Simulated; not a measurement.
Program: an electronic-structure code.

Input file:

```yaml
crystal:
  periodic: [false, false, false]
  atoms:
    - { symbol: Ti, position_ang: [-0.179802, -0.121179, 0.010952] }
    - { symbol: F, position_ang: [-0.332966, -0.016559, 1.764616] }
    - { symbol: O, position_ang: [1.552309, -0.087974, -0.438268] }
    - { symbol: H, position_ang: [2.135137, -0.820671, -0.661871] }
    - { symbol: O, position_ang: [-1.014015, 1.233088, -0.762159] }
    - { symbol: H, position_ang: [-1.872707, 1.341641, -1.18014] }
    - { symbol: O, position_ang: [-0.900219, -1.653855, -0.469325] }
    - { symbol: H, position_ang: [-1.381138, -2.40302, -0.108143] }
    - { symbol: S, position_ang: [1.998276, 2.513899, 1.837593] }
    - { symbol: H, position_ang: [2.320412, 1.626533, 0.870165] }
    - { symbol: H, position_ang: [1.183112, 1.618697, 2.434683] }
basis:
  gaussian: { orbitals: def2-SVP }
hamiltonian:
  xc: pbe0
  dispersion: d4
neb:
  order_check: false
  images: 5
  f_tol: 0.05
  max_iterations: 8
  initial_path: linear
  final_atoms:
    - { symbol: Ti, position_ang: [-0.04279262, 0.45301643, -0.29474226] }
    - { symbol: F, position_ang: [1.28306625, -1.05249442, 1.87053629] }
    - { symbol: O, position_ang: [1.49903345, -0.24858266, -0.80571447] }
    - { symbol: H, position_ang: [1.94082554, -0.84889696, -0.18584316] }
    - { symbol: O, position_ang: [-0.76372166, 1.37187327, -1.62086885] }
    - { symbol: H, position_ang: [-1.67933504, 1.62414816, -1.78223511] }
    - { symbol: O, position_ang: [-1.17005697, -0.67992465, 0.45380553] }
    - { symbol: H, position_ang: [-0.86445439, -1.35998769, 1.07068628] }
    - { symbol: S, position_ang: [0.50198945, 1.82751817, 1.56799889] }
    - { symbol: H, position_ang: [1.6430023, 2.2628446, 0.98383931] }
```

Run as:

```bash
$ dft run input.yaml --threads 4 --pin off --max-ram 5120MiB --backend cpu --events-out ev --progress --plain --runs-dir out
```

Q: What happens when this is run?

A: The input was rejected before any iteration.

```
Error: invalid value for `neb.final_atoms`: lists 10 atoms but crystal.atoms has 11 — the final endpoint must contain the same atoms in the same order
```

Run time: the PBE0-D4/def2-SVP path search behind this (11 atoms in its input) lasted 0.02 s of wall time on 4 threads of Arm Neoverse V2. The host was shared with other jobs. The program was a development build.
